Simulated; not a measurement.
Values are calculated unless marked as measured or tabulated.
Sg+, 105 electrons, occupied as [Hg] 5f14 6p5.5 6d3 7s2 7p0.5 (fractional occupations, a model configuration). Code: a radial shooting solver on a logarithmic mesh with Libxc functionals. Model: scalar-relativistic Kohn-Sham, BLYP, spin-polarised, spherical densities, finite nucleus; open shells are filled with parallel spins first (spin-orbit coupling, left out, can overturn this in heavy ions); Fermi nuclear charge, rms radius 5.97 fm (estimated from 0.836 A^(1/3) + 0.57 fm).

Unscreened Slater integrals over Kohn-Sham orbitals (hartree). They are taken over the spin-up orbitals.

F0(7p,7p): 0.23625
F2(7p,7p): 0.12912
F0(7p,6d): 0.28389
F2(7p,6d): 0.10591
G1(7p,6d): 0.061004
G3(7p,6d): 0.046240
F0(7p,7s): 0.26946
G1(7p,7s): 0.13955
F0(7p,5f): 0.30753
F2(7p,5f): 0.043357
G2(7p,5f): 0.010550
G4(7p,5f): 0.0094592
F0(6d,6d): 0.43833
F2(6d,6d): 0.23158
F4(6d,6d): 0.15381
F0(6d,7s): 0.36989
G2(6d,7s): 0.13921
F0(6d,5f): 0.55155
F2(6d,5f): 0.16073
F4(6d,5f): 0.080038
G1(6d,5f): 0.065444
G3(6d,5f): 0.054414
G5(6d,5f): 0.042591
F0(7s,7s): 0.33349
F0(7s,5f): 0.42412
G3(7s,5f): 0.020419
F0(5f,5f): 1.0516
F2(5f,5f): 0.52920
F4(5f,5f): 0.34934
F6(5f,5f): 0.25813

Derived for the open shells (J is the average intra-shell exchange parameter used in DFT+U). 6d: Racah B = F2/49 - 5 F4/441 = 0.002982 hartree, C = 35 F4/441 = 0.01221 hartree, C/B = 4.09, F4/F2 = 0.664, J = (F2 + F4)/14 = 0.02753 hartree. 7p: J = F2/5 = 0.02582 hartree.

The calculation behind this took 0.48 s on one thread (processor not recorded).
